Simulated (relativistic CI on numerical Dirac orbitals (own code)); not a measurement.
## Level scheme of Fm LXIII

Computed by Dirac-Coulomb-Breit CI, orbitals from a KLI potential per configuration, QED by a radiative potential, unscaled Slater integrals (own radial code, finite nucleus).

Configuration list (outside the closed core [Ar] 3d10): 4s²4p⁶4d², 4s²4p⁶4d4f, 4s²4p⁵4d³, 4s²4p⁵4d²4f, 4s4p⁶4d³, 4s4p⁶4d²4f, 4s²4p⁶4f5s, 4s²4p⁶4d5s, 4s²4p⁶4d5p, 4s²4p⁶4d5d, 4s²4p⁵4d²5s, 4s²4p⁶4d5f, 4s²4p⁶4d5g, 4s²4p⁶5s5p, 4s4p⁶4d²5s, 4s²4p⁶4d6s, 4s²4p⁶4d6d, 4s²4p⁶4d6g, 4s²4p⁶4f², 4s²4p⁵4f³, 4s4p⁶4f³, 4p⁶4d⁴, 4p⁵4d⁵, 4p⁵4d⁴4f, 4s²4p⁶4f5p, 4s²4p⁵4f²5p, 4s4p⁶4f²5p, 4s²4p⁶5s², 4s²4p⁵4f5s², 4s4p⁶4f5s², 4s²4p⁶5p², 4s²4p⁵4f5p², 4s4p⁶4f5p², 4p⁶4d³5s, 4p⁵4d⁴5s, 4p⁵4d³4f5s, 4s4p⁶4d5s², 4s4p⁵4d4f5s², 4p⁶4d4f5s². Double excitations out of closed p, d and f shells are left out; levels of such configurations are missing from the list, as are those of other unlisted configurations, and high levels can miss mixing partners. These lack a partner that the ground configuration has and come out too high: 4s²4p⁵4d²5s, 4s4p⁶4d²5s.

The lowest level is 4s²4p⁶4d² ³F2, with 70 % of that term; Hund's rules for 4s²4p⁶4d² give ³F with J = 2, in agreement.

```
No.  Configuration  Term  J   E (Ry)    %  Next component (%)  Lifetime (s)
  1      4s²4p⁶4d²    ³F  2   0.0000   70               25 ¹D              
  2      4s²4p⁶4d²    ³P  0   1.0542   65               34 ¹S      9.32e-02
  3      4s²4p⁶4d²    ³F  3   6.5740  100                          1.49e-07
  4      4s²4p⁶4d²    ³P  2   7.0241   50               27 ¹D      3.23e-07
  5      4s²4p⁶4d²    ³P  1   7.2073   99                          2.49e-07
  6      4s²4p⁶4d²    ¹G  4   7.2120   75               24 ³F      1.20e-04
  7      4s²4p⁶4d²    ³F  4  13.5089   75               24 ¹G      1.15e-07
  8      4s²4p⁶4d²    ¹D  2  13.8872   47               46 ³P      1.11e-07
  9      4s²4p⁶4d²    ¹S  0  14.9762   65               34 ³P      8.75e-08
 10      4s²4p⁵4d³   ³D°  2  19.1555   28              17 ⁵F°      4.23e-11
 11      4s²4p⁵4d³   ⁵D°  1  19.4861   24              23 ³P°      2.57e-11
 12      4s²4p⁵4d³   ³P°  0  19.5720   50              43 ⁵D°      7.83e-09
 13      4s²4p⁵4d³   ³F°  3  19.7094   26              18 ³G°      8.91e-11
 14      4s²4p⁵4d³   ⁵F°  3  25.2081   37              22 ³D°      6.37e-11
 15      4s²4p⁵4d³   ⁵S°  2  25.5114   25              23 ³P°      5.52e-11
 16      4s²4p⁵4d³   ⁵G°  4  25.5360   31              23 ³F°      1.13e-10
 17      4s²4p⁵4d³   ⁵D°  2  25.8073   38              33 ³F°      2.56e-11
 18      4s²4p⁵4d³   ⁵D°  1  25.8439   40              33 ³D°      4.00e-11
 19      4s²4p⁵4d³   ³G°  5  25.9590   33              33 ³H°      5.36e-11
 20      4s²4p⁵4d³   ⁵D°  0  25.9751   41              38 ³P°      4.25e-11
 21      4s²4p⁵4d³   ³F°  4  26.0035   29              21 ³H°      6.17e-11
 22      4s²4p⁵4d³   ³G°  3  26.0045   43              21 ³F°      4.50e-11
 23      4s²4p⁵4d³   ³H°  6  26.0107   42              26 ³I°      7.59e-03
 24      4s²4p⁵4d³   ³G°  4  26.3893   34              24 ³F°      1.14e-10
 25      4s²4p⁵4d³   ³D°  2  26.4594   33              24 ⁵D°      5.36e-11
 26      4s²4p⁵4d³   ³S°  1  26.4709   32              26 ³P°      2.38e-11
 27      4s²4p⁵4d³   ³G°  3  26.5650   27              23 ³F°      3.36e-11
 28      4s²4p⁵4d³   ¹H°  5  26.8612   32              31 ³G°      1.30e-10
 29      4s²4p⁵4d³   ³G°  3  27.1089   42   23 4s²4p⁶4d4f ³G°      1.84e-12
 30      4s²4p⁵4d³   ³F°  4  27.2847   42              19 ³G°      1.90e-10
 31      4s²4p⁵4d³   ³P°  2  27.4279   22              22 ³F°      3.76e-12
 32      4s²4p⁵4d³   ³F°  2  27.6338   25              19 ¹D°      1.74e-12
 33      4s²4p⁵4d³   ³D°  3  28.0212   46              16 ³F°      7.63e-11
 34      4s²4p⁵4d³   ³D°  1  28.4831   24              19 ¹P°      1.57e-12
 35      4s²4p⁵4d³   ³D°  1  28.5413   44              17 ⁵F°      3.44e-13
 36     4s²4p⁶4d4f   ³H°  4  29.0008   81              16 ¹G°      2.77e-10
 37     4s²4p⁶4d4f   ³F°  2  30.5607   37    20 4s²4p⁵4d³ ³F°      2.64e-13
 38     4s²4p⁶4d4f   ³G°  4  31.1467   35              21 ¹G°      9.61e-12
 39     4s²4p⁶4d4f   ³F°  3  31.3824   40              23 ³D°      4.10e-12
 40     4s²4p⁶4d4f   ³P°  2  31.6304   29              21 ³D°      1.94e-11
 41     4s²4p⁶4d4f   ³H°  5  31.6366   45              19 ¹H°      1.53e-11
 42      4s²4p⁵4d³   ⁵F°  4  31.8610   31              25 ⁵D°      1.17e-10
 43     4s²4p⁶4d4f   ³G°  3  32.0366   44              18 ¹F°      1.50e-13
 44      4s²4p⁵4d³   ⁵G°  5  32.1969   42              19 ⁵F°      3.35e-11
 45      4s²4p⁵4d³   ³D°  2  32.2674   32              28 ³F°      5.68e-11
```

Energies count from the lowest computed level; ° marks odd parity; lifetimes are radiative, by E1, M1, E2, M2, E3 decay to levels of this space only.

The mean weight of the leading LS term, summed over parents, in these 45 levels is 43 %, and that of the leading jj configuration (from the same eigenvectors) 92 %, so jj coupling describes them better and the LS labels are nominal.

At this charge energies of transitions that change n are usually good to better than 1 %, and those within a shell (Δn = 0) to a few per cent.

LS names give the leading component of a level, which can be under half, so a name can repeat, a term be missing and a line seem to break the LS rules.

The calculation behind this took 13 s of wall time on one thread of Arm Neoverse V2. The host was shared with other jobs.
